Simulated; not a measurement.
`N=C=C[SiH3]` + NH₃ → `N=C=CN` + SiH₄  (substitution at a C–Si bond)

Program: an electronic-structure code. Geometries: PBE0-D4/def2-TZVP. ΔE: electronic, gas phase. CBS: MP2 limit from def2 TZ/QZ plus the TZ coupled-cluster correction, frozen cores. This one scheme is used for every species. DFT in def2-TZVPP. Each species was taken in one conformer, which may not be the lowest.

```json
{"level": "PBE0-D4", "ΔE (kJ/mol)": "106.3"}
{"level": "r2SCAN0-D4", "ΔE (kJ/mol)": "112.6"}
{"level": "BHLYP-D4", "ΔE (kJ/mol)": "108.4"}
{"level": "ωB97X-V", "ΔE (kJ/mol)": "104.1"}
{"level": "B2PLYP", "ΔE (kJ/mol)": "108.0"}
{"level": "CCSD/def2-SVP", "ΔE (kJ/mol)": "84.6"}
{"level": "HF/def2-TZVPP", "ΔE (kJ/mol)": "104.7"}
{"level": "CCSD/CBS(def2)", "ΔE (kJ/mol)": "110.6"}
```

Question: What does CCSD(T)/CBS give? (An estimate is asked.)

Answer: the program gave: +111.6 kJ/mol. The listed levels differ from it by -5.3, 1.0, -3.2, -7.5, -3.6, -27.0, -6.9, -1.0 kJ/mol.

Question: What do rigid-rotor, harmonic-oscillator terms from PBE0-D4/def2-TZVP frequencies (298.15 K, 1 bar) make of the CCSD(T)/CBS value? (Estimate.)

Answer: The calculation gave: ΔZPE = -2.9 kJ/mol, ΔH = +107.0 kJ/mol, ΔS = -12 J/(mol·K), ΔG = +110.6 kJ/mol.

Largest T1 diagnostic among the species: 0.015.

From BLYP to BHLYP (50 % exact exchange), in def2-TZVPP and without D4, ΔE moves by +6.8 kJ/mol. Leaving LDA and LC-ωPBE aside and taking each functional with its dispersion term where it has one, the values, not all of them listed here, spread over 11.1 kJ/mol, from BLYP-D4 to r2SCAN0-D4. LDA lies −3.1 kJ/mol from PBE without D4.

CCSD(T)/CBS has its own doubt, a few kJ/mol and more with outer-core shells, so smaller differences from it don't rank the levels.

Wall times of runs on species here (4 to 9 atoms): BLYP-D4/def2-TZVPP single point (4 runs), 0.46 to 2.3 s each; CCSD(T)/def2-SVP single point (4 runs), 0.15 to 2.8 s each; LC-wPBE/def2-TZVPP single point (3 runs), 0.75 to 2.9 s each; r2SCAN0-D4/def2-TZVPP single point (4 runs), 0.86 to 5.5 s each; PBE0-D4/def2-TZVP relaxation (4 runs), 2 to 38 s each; PBE0-D4/def2-TZVP vibrational analysis (4 runs), 7.5 s to 2 min each. They ran on 2 threads of AMD EPYC 7R13 or Arm Neoverse V1 (where recorded). Some hosts were shared with other jobs. The program was a development build.
